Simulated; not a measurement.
Species: Ar7+. Configuration: [Ne] 3s1. All-electron calculation, Dirac Kohn-Sham, BLYP, spin-unpolarised, spherical densities, finite nucleus; Fermi nuclear charge, rms radius 3.4274 fm. Program: a radial shooting solver on a logarithmic mesh with Libxc functionals.

Radial electron density D(r) = 4 pi r^2 rho(r):

| r (bohr) | D(r) (e/bohr) |
|---|---|
| 0.006225 | 1.563 |
| 0.006963 | 1.900 |
| 0.007788 | 2.303 |
| 0.008781 | 2.819 |
| 0.009822 | 3.391 |
| 0.01099 | 4.060 |
| 0.01239 | 4.897 |
| 0.01385 | 5.801 |
| 0.0155 | 6.828 |
| 0.01733 | 7.982 |
| 0.01954 | 9.354 |
| 0.02186 | 10.75 |
| 0.02445 | 12.24 |
| 0.02735 | 13.78 |
| 0.03083 | 15.44 |
| 0.03449 | 16.93 |
| 0.03858 | 18.29 |
| 0.04315 | 19.45 |
| 0.04865 | 20.36 |
| 0.05441 | 20.83 |
| 0.06086 | 20.88 |
| 0.06862 | 20.44 |
| 0.07676 | 19.61 |
| 0.08585 | 18.47 |
| 0.09603 | 17.16 |
| 0.1083 | 15.80 |
| 0.1211 | 14.79 |
| 0.1355 | 14.24 |
| 0.1515 | 14.27 |
| 0.1708 | 15.01 |
| 0.1911 | 16.24 |
| 0.2137 | 17.75 |
| 0.241 | 19.31 |
| 0.2695 | 20.31 |
| 0.3015 | 20.55 |
| 0.3372 | 19.82 |
| 0.3802 | 17.96 |
| 0.4252 | 15.40 |
| 0.4756 | 12.40 |
| 0.532 | 9.343 |
| 0.5998 | 6.448 |
| 0.6709 | 4.357 |
| 0.7504 | 2.932 |
| 0.8394 | 2.084 |
| 0.9464 | 1.603 |
| 1.059 | 1.345 |
| 1.184 | 1.122 |
| 1.335 | 0.8567 |
| 1.493 | 0.5972 |
| 1.67 | 0.3664 |
| 1.868 | 0.1950 |
| 2.106 | 0.08329 |
| 2.356 | 0.03137 |
| 2.635 | 0.009649 |
| 2.947 | 0.002368 |
| 3.323 | 0.0004009 |

D(r) has 2 maxima, at r = 0.0585, 0.294 bohr, and minima at 0.142 bohr, inside which lie 2.17 electrons.

Time and hardware: the calculation behind this took 0.07 s (wall time) on one thread (processor not recorded).
